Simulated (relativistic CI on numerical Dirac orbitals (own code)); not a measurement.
Calculated levels, Og CXVII

Computed by Dirac-Coulomb-Breit CI, separate exchange-only KLI orbitals for each configuration, QED by a radiative potential, unscaled Slater integrals (own radial code, finite nucleus).

Configuration list: 1s2, 1s.2s, 1s.2p, 1s.3s, 1s.3p, 1s.3d, 1s.4s, 1s.4p, 1s.4d, 1s.4f, 1s.5s, 1s.5p, 1s.5d, 1s.5f, 1s.5g, 1s.6s, 1s.6p, 1s.6d, 2s2. Levels of other configurations are missing.

```tsv
No.	Configuration	Term	J	E (eV)	%	Next component (%)	Landé g
1	1s2	1S	0	0	100		
2	1s.2p	3P°	1	177678	67	33 1P°	0.930
3	1s.2s	3S	1	177911	100		1.600
4	1s.2p	3P°	0	178062	100		
5	1s.2s	1S	0	178506	100		
6	1s.2p	3P°	2	194265	100		1.265
7	1s.2p	1P°	1	194343	67	33 3P°	1.199
8	1s.3p	3P°	1	216141	67	33 1P°	0.980
9	1s.3s	3S	1	216223	100		1.649
10	1s.3p	3P°	0	216233	100		
11	1s.3s	1S	0	216376	100		
12	1s.3d	3D	2	221073	60	40 1D	0.906
13	1s.3p	3P°	2	221075	100		1.307
14	1s.3d	3D	1	221090	100		0.601
15	1s.3p	1P°	1	221101	67	33 3P°	1.268
16	1s.3d	3D	3	222037	100		1.192
17	1s.3d	1D	2	222046	60	40 3D	1.124
18	1s.4p	3P°	1	228769	67	33 1P°	0.997
19	1s.4s	3S	1	228803	100		1.665
20	1s.4p	3P°	0	228803	100		
21	1s.4s	1S	0	228862	100		
22	1s.4d	3D	2	230792	60	40 1D	0.921
23	1s.4p	3P°	2	230792	100		1.322
24	1s.4d	3D	1	230799	100		0.626
25	1s.4p	1P°	1	230804	67	33 3P°	1.294
26	1s.4f	3F°	3	231204	57	43 1F°	0.921
27	1s.4d	3D	3	231205	100		1.208
28	1s.4f	3F°	2	231207	100		0.744
29	1s.4d	1D	2	231209	60	40 3D	1.145
30	1s.4f	3F°	4	231393	100		1.150
31	1s.4f	1F°	3	231395	57	43 3F°	1.089
32	1s.5p	3P°	1	234290	67	33 1P°	1.004
33	1s.5p	3P°	0	234306	100		
34	1s.5s	3S	1	234306	100		1.672
35	1s.5s	1S	0	234335	100		
36	1s.5d	3D	2	235299	60	40 1D	0.928
37	1s.5p	3P°	2	235299	100		1.329
38	1s.5d	3D	1	235303	100		0.638
39	1s.5p	1P°	1	235305	67	33 3P°	1.306
40	1s.5f	3F°	3	235511	57	43 1F°	0.929
41	1s.5d	3D	3	235511	100		1.215
42	1s.5f	3F°	2	235512	100		0.754
43	1s.5d	1D	2	235513	60	40 3D	1.155
44	1s.5g	3G	4	235608	55	45 1G	0.935
45	1s.5f	3F°	4	235608	100		1.158
46	1s.5g	3G	3	235609	100		0.812
47	1s.5f	1F°	3	235609	57	43 3F°	1.099
48	1s.5g	3G	5	235664	100		1.123
49	1s.5g	1G	4	235665	55	45 3G	1.070
50	1s.6p	3P°	1	237164	67	33 1P°	1.008
51	1s.6p	3P°	0	237174	100		
52	1s.6s	3S	1	237174	100		1.676
53	1s.6s	1S	0	237190	100		
54	1s.6p	3P°	2	237737	100		1.333
55	1s.6d	3D	2	237737	60	40 1D	0.932
56	1s.6d	3D	1	237739	100		0.644
57	1s.6p	1P°	1	237740	67	33 3P°	1.312
58	1s.6d	3D	3	237859	100		1.219
59	1s.6d	1D	2	237860	60	40 3D	1.161
```

Energies count from the lowest computed level; ° marks odd parity.

The mean weight of the leading LS term, summed over parents, in these 59 levels is 84 %, and that of the leading jj configuration (from the same eigenvectors) 100 %, so jj coupling describes them better and the LS labels are nominal.

At this charge energies of transitions that change n are usually good to better than 1 %, and those within a shell (Δn = 0) to a few per cent.

LS names give the leading component of a level, which can be under half, so a name can repeat, a term be missing and a line seem to break the LS rules.

A run of the calculation behind this took 3 s of wall time on one thread (processor not recorded).
